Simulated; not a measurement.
Rg XI, 101 electrons, occupied as [Rn] 5f(5/2: 5, 7/2: 8) 6d(3/2: 2, 5/2: 0) (not the ground configuration).

Calculated with a radial shooting solver on a logarithmic mesh with Libxc functionals: Dirac Kohn-Sham, relativistic LDA (MacDonald-Vosko exchange, VWN5 correlation), spin-unpolarised, spherical densities, finite nucleus; Fermi nuclear charge, rms radius 6.05 fm (estimated from 0.836 A^(1/3) + 0.57 fm).

Energy parts (Ry):
part                        energy
total                  -92008.4034
kinetic                129117.0657
electron-nucleus      -251884.1137
Hartree                 31791.4759
exchange-correlation    -1032.8313

Orbitals (lengths in bohr, moments of r in powers of bohr; r(max) is where P^2 peaks):
orbital	occ.	eigenvalue (Ry)	r(max)
1s1/2	2	-13610.73	0.005459
2s1/2	2	-2762.781	0.03549
2p1/2	2	-2691.371	0.02333
2p3/2	4	-1949.494	0.03509
3s1/2	2	-747.1725	0.1019
3p1/2	2	-712.3680	0.09277
3p3/2	4	-533.1050	0.1156
3d3/2	4	-478.7030	0.08731
3d5/2	6	-447.4271	0.09294
4s1/2	2	-220.2463	0.2256
4p1/2	2	-203.2400	0.2198
4p3/2	4	-152.2938	0.2616
4d3/2	4	-125.8136	0.2473
4d5/2	6	-117.4325	0.2582
4f5/2	6	-82.45734	0.2109
4f7/2	8	-79.98854	0.2155
5s1/2	2	-64.88354	0.4494
5p1/2	2	-57.30007	0.4535
5p3/2	4	-42.69157	0.5324
5d3/2	4	-31.61708	0.5502
5d5/2	6	-29.50584	0.5726
5f5/2	5	-16.37992	0.6163
5f7/2	8	-15.92882	0.6285
6s1/2	2	-20.31980	0.8876
6p1/2	2	-17.52811	0.9289
6p3/2	4	-14.18268	1.100
6d3/2	2	-10.59393	1.249
6d5/2	0	-10.19479	1.300

The highest occupied level is 6d3/2 at -144.14 eV. The density falls to 0.001 e/bohr^3 at r = 2.58 bohr. Summed over all electrons, <r^2> = 31.00 bohr^2, which gives a Langevin (diamagnetic) susceptibility term of -24.6 x 10^-6 cm^3/mol. The electron density at the nucleus is 3.126e+07 e/bohr^3.

Run time: the calculation behind this took 0.17 s of wall time on one thread (processor not recorded).
